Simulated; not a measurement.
`B[Si](C)(F)S` + H₂ → `B[SiH](C)S` + H–F  (hydrogenolysis of the Si–F bond)

Calculated with an electronic-structure code (gas phase, PBE0-D4/def2-TZVP geometries, no zero-point term in ΔE). CCSD(T)/CBS adds triple-zeta CCSD(T) − MP2 to the extrapolated MP2 energy (def2 sets, frozen cores). This one scheme is used for every species. One conformer a species, not always the lowest. Close contacts that the SMILES don't draw, and that count in the energies: S···B 2.10 Å in `B[Si](C)(F)S`.

| species | HF/def2-TZVPP energy (Eh) |
| --- | --- |
| `B[Si](C)(F)S` | -852.10739 |
| H₂ | -1.13290 |
| `B[SiH](C)S` | -753.14545 |
| H–F | -100.06520 |

Q: Work out ΔE.

A: ΔE = (-753.14545) + (-100.06520) − (-852.10739) − (-1.13290) = 0.02964 Eh = +0.81 eV. CCSD(T)/CBS gives +1.36 eV.

Largest T1 diagnostic among the species: 0.012.

The D4 term adds +0.05 eV with B3LYP and +0.02 eV with PBE0; it sums over pairs of atoms, weighted by their polarisabilities, and B3LYP, whose exchange is more repulsive, gets the larger term. From PBE to PBE0 (25 % exact exchange), in def2-TZVPP and without D4, ΔE moves by −0.14 eV.

B3LYP here is the variant with VWN-RPA as its local correlation; programs differ in this.

Wall-clock times of runs on species here (2 to 11 atoms): PBE0-D4/def2-TZVP vibrational analysis (3 runs), 0.15 s to 5.8 min each on 2 threads; CCSD(T)/def2-TZVPP single point (4 runs), 0.1 s to 13 min each on 2 to 4 threads. They ran on Arm Neoverse N1 or Arm Neoverse V1 (where recorded). Some hosts were shared with other jobs. The program was a development build.
